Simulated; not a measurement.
# A barrier at the coupled-cluster level

Start structure (C₂H₄BrCl, closed shell), relaxed at PBE0-D4/def2-TZVP:

Br1  (-1.924, -1.125, -0.069)
C2  (-0.030, -0.677, 0.015)
H3  (0.425, -1.250, -0.788)
Cl4  (0.682, -1.266, 1.524)
C5  (0.171, 0.805, -0.140)
H6  (1.240, 1.029, -0.125)
H7  (-0.250, 1.139, -1.090)
H8  (-0.314, 1.346, 0.673)
(Å)

The step: C₂H₄BrCl (CC(Cl)Br) → C₂H₃Cl (C=CCl) + HBr; bonds formed: Br1–H8; bonds broken: Br1–C2, C5–H8. Program: an electronic-structure code. Basis: def2-TZVPP and def2-QZVPP. Cores are frozen in the correlated methods. Filled d shells of the heavier atoms are correlated. The def2 sets are not built for correlating such inner shells, so the correlated values are less sure here. Extrapolation: Hartree–Fock as exp(−7.88 √X), correlation as X^−2.97. Energies below are by CCSD(T) at an estimated basis limit (MP2 extrapolated from triple and quadruple zeta, plus CCSD(T) − MP2 in triple zeta).

**Question.** What are the electronic barrier and the energy of the step, from the start structure to the end structure? (An estimate is asked for; the value comes from the calculation.)

**Answer.** Computed: Barrier 2.486 eV; step energy 0.818 eV (uphill); reverse barrier, their difference, 1.669 eV. Barrier and step energy count from the start structure, the reverse barrier from the end structure.

The saddle point: One imaginary mode of 1142i cm⁻¹.
```json
{"pair": "Br1–H8", "start (Å)": "3.04", "saddle (Å)": "2.00", "end (Å)": "1.43"}
{"pair": "Br1–C2", "start (Å)": "1.95", "saddle (Å)": "2.90", "end (Å)": "3.90"}
{"pair": "C5–H8", "start (Å)": "1.09", "saddle (Å)": "1.21", "end (Å)": "2.36"}
```

Zero-point energy (harmonic, PBE0-D4): ZPE is 1.550 eV at the start and 1.368 eV at the saddle, so the barrier goes from 2.486 to 2.305 eV.

First-order rate constant out of the start structure at 698 K by transition-state theory, with harmonic vibrational free energies alone and no tunnelling: ΔA‡ = 2.259 eV, so k = (kB T/h) exp(−ΔA‡/kB T) ≈ 10^-3 s⁻¹ (an order of magnitude at best: rotation, the number of equivalent paths and anharmonicity are left out).

The T1 diagnostic stays at or below 0.028. The T1 diagnostic is large here, which may signal multireference character or strong orbital relaxation, so CCSD(T) is less sure.

For scale, one of the runs: CCSD(T)/def2-TZVPP, 208 basis functions, launched by `dft run in.yaml --threads 4 --pin off --events-out ev --progress --plain --max-ram 9574MiB`. The run took 75 s on 4 CPU threads of a Oxide Virtual Turin-like (shared host), with 2.8 GiB of host memory at its peak.
